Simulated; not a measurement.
Cu(C2H4)(SH) (C2H5CuS) was relaxed with PBE0-D4 (def2-SVP) in these states: charge +1 doublet, neutral singlet. The geometries follow in no particular order.

A:

```csv
atom,x (Å),y (Å),z (Å)
Cu1,0.352,0.034,-0.809
C2,0.442,0.150,1.338
C3,-0.844,-0.095,0.971
H4,1.126,-0.666,1.603
H5,0.800,1.171,1.519
H6,-1.567,0.721,0.848
H7,-1.242,-1.117,0.932
S8,1.059,0.051,-2.898
H9,-0.124,-0.248,-3.504
```

B:

```tsv
atom	x (Å)	y (Å)	z (Å)
Cu1	0.820	-0.174	0.184
C2	-0.795	0.886	-0.505
C3	-1.067	-0.457	-0.570
H4	-1.125	1.494	0.345
H5	-0.420	1.436	-1.375
H6	-0.918	-1.025	-1.494
H7	-1.622	-0.965	0.225
S8	2.771	-0.607	0.950
H9	2.356	-0.588	2.239
```

Question: Judge from the bond lengths which geometry belongs to which state (an estimate).

Answer: A is the charge +1 doublet (Cu1–C2 2.152 Å, Cu1–C3 2.148 Å, Cu1–S8 2.205 Å); B is the neutral singlet (Cu1–C2 2.051 Å, Cu1–C3 2.051 Å, Cu1–S8 2.141 Å).

Timing: of two timed runs behind this (PBE0-D4/def2-SVP relaxation; inputs of 9 atoms), the shorter needed 11 s of wall time and the longer 69 s, on 4 threads of Arm Neoverse V1. The hosts were shared, and the program was a development build.
